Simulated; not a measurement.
Results of a calculation; reference values are marked as such.
The nuclear charge of the neptunium ion Np+ is varied continuously with 92 electrons held in [Rn] 5f4 6d1 7s1. Level of theory: scalar-relativistic Kohn-Sham, r2SCAN, spin-polarised, spherical densities, finite nucleus; open shells are filled with parallel spins first (spin-orbit coupling, left out, can overturn this in heavy ions); meta-GGA in the generalised Kohn-Sham scheme; Fermi nuclear charge, rms radius 5.7436 fm (a radial shooting solver on a logarithmic mesh with Libxc functionals). By the Hellmann-Feynman theorem dE/dZ = E(electron-nucleus)/Z, the electronic potential at the nucleus (averaged over a nucleus of fixed radius). The scalar-relativistic energy here is not variational (the density holds large components alone), so the two differ by a part that grows with Z.

| Z | E (hartree) | E(electron-nucleus)/Z (hartree) | HOMO | e(HOMO) (eV) | <r> HOMO (bohr) |
|---|---|---|---|---|---|
| 92.6 | -28435.2845 | -777.698 | 6d | -5.414 | 3.098 |
| 92.8 | -28593.1404 | -780.538 | 6d | -6.905 | 2.972 |
| 93 | -28751.5830 | -783.384 | 6d | -8.487 | 2.864 |
| 93.2 | -28910.6134 | -786.234 | 6d | -10.151 | 2.770 |
| 93.4 | -29070.2328 | -789.089 | 6d | -11.892 | 2.687 |
| 93.6 | -29230.4424 | -791.950 | 6d | -13.703 | 2.612 |
| 93.8 | -29391.2437 | -794.817 | 6d | -15.582 | 2.545 |
| 94 | -29552.6378 | -797.690 | 6d | -17.526 | 2.483 |

The central difference of E at Z = 93 is -793.683 hartree, to compare with the third column; the second derivative is -14.7 hartree.

Cost: 8 timed runs behind this took 0.39 to 0.43 s of wall time each (median 0.42 s), on one thread (processor not recorded).
